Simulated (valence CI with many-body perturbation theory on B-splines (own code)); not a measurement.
## Energy levels of Ac⁸²⁺

Method: relativistic CI+MBPT: five valence electrons over a frozen Dirac-Fock core [He], radial functions for each j: 11 s, 11 p, 10 d, 8 f, 5 g, 2 h, with the one-electron correlation potential Σ1, the two-electron term Σ2, the three-electron term Σ3, Breit, model QED; selected CI, second order for the rest, scaled by the run's own slope (own B-spline code, finite nucleus).

The last digits are not significant, and no measured levels were compared; by estimate large intervals hold to a few tenths of a per cent, small ones and those within an open d or f shell to about a per cent. Among the levels kept, up to 8600 cm⁻¹ of a level comes from second order outside the variational space, and about a tenth of that is noise between levels of different J, which matters for small intervals.

Levels 136 to 180 of 215, with energies above the lowest level, (2s^2 2p1/2^2 2p3/2) J=3/2. "Leading %" is the weight of the configuration and term that name the level; weights of strongly mixed levels are sums over their largest components and can fall short. In the jj column 3d3/2^4 stands for four electrons in 3d with j = 3/2. Lifetimes count E1, E2, E3, M1 and M2 decay at the calculated energies, and are blank where another channel may lead or the interval is too uncertain; long ones can be off by a factor of two.

| No. | Configuration | Term | J | E (eV) | Leading % | Second component | Lifetime | Leading jj |
| --- | --- | --- | --- | --- | --- | --- | --- | --- |
| 136 | 2s2 2p2 5d | 2D | 5/2 | 20944 | 38 | 18 % 2s2 2p2 5d 4D | 1.37 fs | 2s^2 2p1/2^2 5d5/2 (100 %) |
| 137 | 2s 2p3 3p | 6P | 7/2 | 20950 | 50 | 29 % 2s 2p3 3p 4F | 11.1 fs | 2s 2p1/2 2p3/2^2 3p3/2 (98 %) |
| 138 | 2s2 2p2 5f | 2F° | 5/2 | 20955 | 42 | 29 % 2s2 2p2 5f 4G° | 2.73 fs | 2s^2 2p1/2^2 5f5/2 (100 %) |
| 139 | 2s 2p3 3p | 4P | 5/2 | 20957 | 34 | 26 % 2s 2p3 3p 4D | 2.23 fs | 2s 2p1/2 2p3/2^2 3p3/2 (100 %) |
| 140 | 2s 2p3 3p | 4P | 1/2 | 20967 | 64 | 24 % 2s 2p3 3p 2P | 1.28 fs | 2s 2p1/2 2p3/2^2 3p3/2 (99 %) |
| 141 | 2s2 2p2 3d | 4F | 9/2 | 20977 | 46 | 29 % 2s 2p3 3p 4F | 96.8 fs | 2s^2 2p3/2^2 3d5/2 (71 %) |
| 142 | 2s2 2p2 5f | 2F° | 7/2 | 20979 | 38 | 17 % 2s2 2p2 5f 2G° | 2.79 fs | 2s^2 2p1/2^2 5f7/2 (100 %) |
| 143 | 2s2 2p2 5g | 2G | 7/2 | 20980 | 42 | 28 % 2s2 2p2 5g 4H | 4.78 fs | 2s^2 2p1/2^2 5g7/2 (100 %) |
| 144 | 2s2 2p2 3d | 2F | 7/2 | 20982 | 41 | 32 % 2s2 2p2 3d 4D | 29.3 fs | 2s^2 2p3/2^2 3d5/2 (82 %) |
| 145 | 2s2 2p2 5g | 2G | 9/2 | 20994 | 38 | 18 % 2s2 2p2 5g 4F | 4.88 fs | 2s^2 2p1/2^2 5g9/2 (100 %) |
| 146 | 2s 2p3 3p | 4P | 3/2 | 21001 | 31 | 22 % 2s 2p3 3p 2D | 1.10 fs | 2s 2p1/2 2p3/2^2 3p3/2 (98 %) |
| 147 | 2s2 2p2 3d | 2P | 1/2 | 21003 | 62 | 22 % 2s2 2p2 3d 2S | 564 as | 2s^2 2p3/2^2 3d5/2 (98 %) |
| 148 | 2s 2p3 3p | 4D | 7/2 | 21004 | 54 | 30 % 2s 2p3 3p 2F | 2.97 fs | 2s 2p1/2 2p3/2^2 3p3/2 (85 %) |
| 149 | 2s 2p3 3p | 4F | 9/2 | 21004 | 71 | 19 % 2s2 2p2 3d 4F | 38.9 fs | 2s 2p1/2 2p3/2^2 3p3/2 (71 %) |
| 150 | 2s 2p3 3p | 2P | 3/2 | 21029 | 45 | 36 % 2s 2p3 3p 4P | 925 as | 2s 2p1/2 2p3/2^2 3p3/2 (94 %) |
| 151 | 2s2 2p2 3d | 2D | 5/2 | 21034 | 55 | 14 % 2s2 2p2 3d 4P | 258 as | 2s^2 2p3/2^2 3d5/2 (96 %) |
| 152 | 2s2 2p2 3d | 2P | 3/2 | 21036 | 43 | 23 % 2s2 2p2 3d 2D | 228 as | 2s^2 2p3/2^2 3d5/2 (91 %) |
| 153 | 2s 2p3 3p | 2D | 5/2 | 21053 | 56 | 25 % 2s 2p3 3p 4P | 1.00 fs | 2s 2p1/2 2p3/2^2 3p3/2 (98 %) |
| 154 | 2s2 2p2 3d | 2D | 5/2 | 21084 | 63 | 10 % 2s2 2p2 3d 2F | 433 as | 2s^2 2p3/2^2 3d5/2 (95 %) |
| 155 | 2s 2p3 3d | 6D° | 3/2 | 21088 | 42 | 21 % 2s 2p3 3d 4D° | 1.97 fs | 2s 2p1/2 2p3/2^2 3d3/2 (100 %) |
| 156 | 2s 2p3 3d | 6D° | 1/2 | 21089 | 49 | 17 % 2s 2p3 3d 4D° | 1.21 fs | 2s 2p1/2 2p3/2^2 3d3/2 (100 %) |
| 157 | 2s 2p3 3d | 6D° | 5/2 | 21092 | 34 | 29 % 2s 2p3 3d 4F° | 1.22 fs | 2s 2p1/2 2p3/2^2 3d3/2 (99 %) |
| 158 | 2s 2p3 3d | 4G° | 7/2 | 21099 | 35 | 27 % 2s 2p3 3d 4D° | 689 as | 2s 2p1/2 2p3/2^2 3d3/2 (100 %) |
| 159 | 2s 2p3 3p | 4P | 3/2 | 21105 | 31 | 25 % 2s 2p3 3p 4D | 2.43 fs | 2s 2p1/2 2p3/2^2 3p3/2 (100 %) |
| 160 | 2s 2p3 3p | 2P | 1/2 | 21123 | 74 | 16 % 2s 2p3 3p 4D | 6.26 fs | 2s 2p1/2 2p3/2^2 3p3/2 (99 %) |
| 161 | 2s 2p3 3p | 4P | 5/2 | 21124 | 52 | 17 % 2s 2p3 3p 4F | 1.22 fs | 2s 2p1/2 2p3/2^2 3p3/2 (100 %) |
| 162 | 2s 2p3 3p | 2F | 7/2 | 21128 | 79 | 14 % 2s 2p3 3p 4F | 1.36 fs | 2s 2p1/2 2p3/2^2 3p3/2 (100 %) |
| 163 | 2s 2p3 3d | 2G° | 9/2 | 21133 | 49 | 40 % 2s 2p3 3d 4G° | 21.0 fs | 2s 2p1/2 2p3/2^2 3d3/2 (100 %) |
| 164 | 2s 2p3 3p | 4P | 3/2 | 21134 | 37 | 21 % 2s 2p3 3p 2P | 2.21 fs | 2s 2p1/2 2p3/2^2 3p3/2 (99 %) |
| 165 | 2s 2p3 3p | 2D | 5/2 | 21138 | 48 | 16 % 2s 2p3 3p 4D | 4.57 fs | 2s 2p1/2 2p3/2^2 3p3/2 (97 %) |
| 166 | 2s 2p3 3d | 4F° | 7/2 | 21147 | 39 | 31 % 2s 2p3 3d 2F° | 323 as | 2s 2p1/2 2p3/2^2 3d3/2 (99 %) |
| 167 | 2s 2p3 3p | 2D | 3/2 | 21149 | 35 | 23 % 2s 2p3 3p 2P | 1.69 fs | 2s 2p1/2 2p3/2^2 3p3/2 (100 %) |
| 168 | 2s 2p3 3p | 2P | 1/2 | 21151 | 46 | 20 % 2s 2p3 3p 2S | 925 as | 2s 2p1/2 2p3/2^2 3p3/2 (100 %) |
| 169 | 2s 2p3 3d | 4D° | 5/2 | 21153 | 41 | 28 % 2s 2p3 3d 4P° | 265 as | 2s 2p1/2 2p3/2^2 3d3/2 (99 %) |
| 170 | 2s 2p3 3p | 2D | 5/2 | 21153 | 48 | 22 % 2s 2p3 3p 4D | 4.46 fs | 2s 2p1/2 2p3/2^2 3p3/2 (98 %) |
| 171 | 2s 2p3 3d | 4P° | 3/2 | 21161 | 45 | 30 % 2s 2p3 3d 4S° | 220 as | 2s 2p1/2 2p3/2^2 3d3/2 (100 %) |
| 172 | 2s 2p3 3p | 2D | 3/2 | 21187 | 48 | 31 % 2s 2p3 3p 2P | 2.29 fs | 2s 2p1/2 2p3/2^2 3p3/2 (99 %) |
| 173 | 2s 2p3 3p | 2P | 1/2 | 21188 | 60 | 30 % 2s 2p3 3p 4P | 2.28 fs | 2s 2p1/2 2p3/2^2 3p3/2 (100 %) |
| 174 | 2s 2p3 3d | 4F° | 3/2 | 21227 | 64 | 13 % 2s 2p3 3d 2D° | 1.48 fs | 2s 2p1/2 2p3/2^2 3d3/2 (99 %) |
| 175 | 2s 2p3 3d | 4D° | 1/2 | 21254 | 74 | 7 % 2s 2p3 3d 2S° | 1.04 fs | 2s 2p1/2 2p3/2^2 3d3/2 (97 %) |
| 176 | 2s 2p3 3d | 2F° | 5/2 | 21254 | 29 | 26 % 2s 2p3 3d 4G° | 2.04 fs | 2s 2p1/2 2p3/2^2 3d3/2 (100 %) |
| 177 | 2s 2p3 3d | 2G° | 7/2 | 21255 | 72 | 11 % 2s 2p3 3d 4G° | 5.91 fs | 2s 2p1/2 2p3/2^2 3d3/2 (99 %) |
| 178 | 2s 2p3 3d | 4D° | 3/2 | 21256 | 37 | 27 % 2s 2p3 3d 4F° | 1.20 fs | 2s 2p1/2 2p3/2^2 3d3/2 (100 %) |
| 179 | 2s 2p3 3d | 2F° | 5/2 | 21269 | 32 | 29 % 2s 2p3 3d 4F° | 2.71 fs | 2s 2p1/2 2p3/2^2 3d3/2 (98 %) |
| 180 | 2s 2p3 3d | 2P° | 1/2 | 21281 | 44 | 17 % 2s 2p3 3d 2S° | 230 as | 2s 2p1/2 2p3/2^2 3d3/2 (96 %) |

Where two levels of one J and parity lie close, their mixing, g and order are uncertain.

Timing: the calculation behind this took 2.4 min of wall time on one thread of Arm Neoverse V1. The host was shared, so the time is rough.
